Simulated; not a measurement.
Program: an electronic-structure code. Geometries: PBE0-D4/def2-TZVP. ΔE: electronic, gas phase. CCSD(T)/CBS is the MP2 limit (def2-TZVPP, def2-QZVPP) plus CCSD(T) − MP2 in def2-TZVPP, frozen cores. DFT in def2-TZVPP. B3LYP here is the variant with VWN-RPA as its local correlation; programs differ in this. HSE06 is defined as in plane-wave codes. One conformer a species, not always the lowest.

Reaction (redistribution): `CS[Si]O[SiH3]` + `CB(N)S` → `CS[Si]N` + `CB(S)O[SiH3]`

`CS[Si]O[SiH3]`:

```xyz
11

C    -0.940   -1.315    1.544
S    -2.335   -0.815    0.503
Si   -1.601    0.464   -1.047
O     0.017    0.519   -0.704
Si    1.404    1.202   -1.269
H    -0.015   -0.883    1.167
H    -0.872   -2.402    1.536
H    -1.122   -0.972    2.561
H     1.976    2.064   -0.206
H     1.125    2.018   -2.480
H     2.362    0.120   -1.604
```

`CB(N)S`:

```xyz
10

C     0.026    1.291    0.539
B    -0.097   -0.087   -0.207
N     0.451   -1.258    0.323
S    -0.991   -0.085   -1.802
H     0.530    2.034   -0.087
H     0.580    1.213    1.478
H    -0.962    1.702    0.767
H     0.398   -2.161   -0.114
H     0.943   -1.260    1.200
H    -0.879   -1.390   -2.097
```

`CS[Si]N`:

Z-matrix (Å, degrees):
```
C
S 1 1.813
H 1 1.089 2 109.2
H 1 1.092 2 110.5 3 -120.2
H 1 1.089 2 109.3 3 119.6
Si 2 2.141 1 100.1 3 120.8
N 6 1.710 2 98.2 1 179.9
H 7 1.009 6 127.5 2 -0.0
H 7 1.007 6 120.2 2 180.0
```

`CB(S)O[SiH3]`:

Z-matrix (Å, degrees):
```
C
B 1 1.566
H 1 1.091 2 114.2
H 1 1.095 2 109.7 3 121.9
H 1 1.095 2 109.6 3 -121.8
S 2 1.821 1 117.7 3 0.3
O 2 1.358 1 119.2 3 -179.7
H 6 1.344 2 98.6 1 -179.3
Si 7 1.642 2 142.0 1 -176.4
H 9 1.488 7 111.4 2 -17.8
H 9 1.483 7 108.8 2 102.6
H 9 1.481 7 107.8 2 -137.8
```

**Question.** Is it downhill or uphill in electronic energy at CCSD(T)/CBS, and by how much? (Estimate.)

**Answer.** The calculation gave: Uphill: ΔE = +5.4 kcal/mol.

**Question.** What do these levels give: LDA (SPW92), PBE-QIDH, revPBE, BLYP, PBE0, B3LYP, r2SCAN0, HSE06, LC-ωPBE, CCSD(T)/def2-SVP, HF/def2-TZVPP, MP2/def2-TZVPP? (Best estimate.)

**Answer.** The program gave: LDA (SPW92) 4.9, PBE-QIDH 5.1, revPBE 5.5, BLYP 6.3, PBE0 5.1, B3LYP 6.0, r2SCAN0 5.0, HSE06 5.1, LC-ωPBE 5.1, CCSD(T)/def2-SVP 5.6, HF/def2-TZVPP 5.3, MP2/def2-TZVPP 5.7 kcal/mol.

Largest T1 diagnostic among the species: 0.014.

Leaving LDA and LC-ωPBE aside and taking each functional with its dispersion term where it has one, the values, not all of them listed here, spread over 1.4 kcal/mol, from B97M-V to BLYP-D4.

Wall times of runs on species here (9 to 12 atoms): BLYP-D4/def2-TZVPP single point (4 runs), 1.4 to 2.5 s each; PBE0-D4/def2-TZVPP single point (4 runs), 2.1 to 3.9 s each; CCSD(T)/def2-SVP single point (4 runs), 2 to 6 s each; MP2/def2-QZVPP single point (4 runs), 13 to 28 s each; PBE0-D4/def2-TZVP relaxation (4 runs), 21 to 46 s each; PBE0-D4/def2-TZVP vibrational analysis (4 runs), 84 s to 3.1 min each. They ran on 2 to 4 threads of Arm Neoverse V1 or Intel Xeon Platinum 8488C (where recorded). Some hosts were shared, and the program was a development build.
